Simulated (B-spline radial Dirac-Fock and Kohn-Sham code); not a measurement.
Cross section and asymmetry of the 6p3/2 subshell of Bk⁺

System: the Bk⁺ ion, configuration [Rn] 5f9 7p1 (not the ground configuration). The computed 6p3/2 threshold is 33.15 eV; without correlation, outer thresholds are uncertain by 1 to 2 eV. With an open shell the threshold is an average over the terms of the final ion.

The run's input, task.json:

```json
{"items": [{
  "Z": 97,
  "q": 1,
  "cfg": [[1, 0, 2], [2, 0, 2], [2, 1, 6], [3, 0, 2], [3, 1, 6], [3, 2, 10], [4, 0, 2], [4, 1, 6], [4, 2, 10], [4, 3, 14], [5, 0, 2], [5, 1, 6], [5, 2, 10], [5, 3, 9], [6, 0, 2], [6, 1, 6], [7, 1, 1]],
  "A": 247,
  "rrms": 5.8153,
  "do": ["binding", "quiet", "photo", "scan"],
  "hv": [21.22, 110.0, 150, 314.0, 600, 1253.6, 2984.4, 5730.0, 8047.8, 17479.3, 22162.9, 34500.0, 68000.0, 102000.0, 172000.0, 174000.0]
}]}
```

Launch: `python xray_run.py task.json out`

These are calculated numbers from a radial atomic solver; the model is the independent-particle Dirac-Slater model, thresholds from Dirac-Fock. Interchannel coupling and autoionising resonances are not included, so magnitudes near threshold are approximate.

```tsv
kinetic energy (eV)	σ (Mb)	β
1.5	7.26	1.69
1.9	6.97	1.73
2.3	6.62	1.77
2.9	6.23	1.81
3.7	5.78	1.85
4.6	5.28	1.88
5.7	4.74	1.92
7.2	4.17	1.94
9.0	3.58	1.96
11.2	2.99	1.97
14.0	2.44	1.95
17.5	1.91	1.91
21.9	1.44	1.84
27.4	1.09	1.71
34.2	0.792	1.52
42.8	0.559	1.24
53.5	0.390	0.89
66.9	0.273	0.50
83.7	0.195	0.15
104.7	0.144	-0.12
130.9	0.109	-0.28
163.6	0.0848	-0.32
204.6	0.0661	-0.25
255.8	0.0517	-0.10
319.9	0.0405	0.08
400.0	0.0316	0.29
```

The cross section shows no minimum in this range. It is largest at the lowest energy, 7.26 Mb. β ranges from -0.32 (at 163.6 eV) to 1.97.
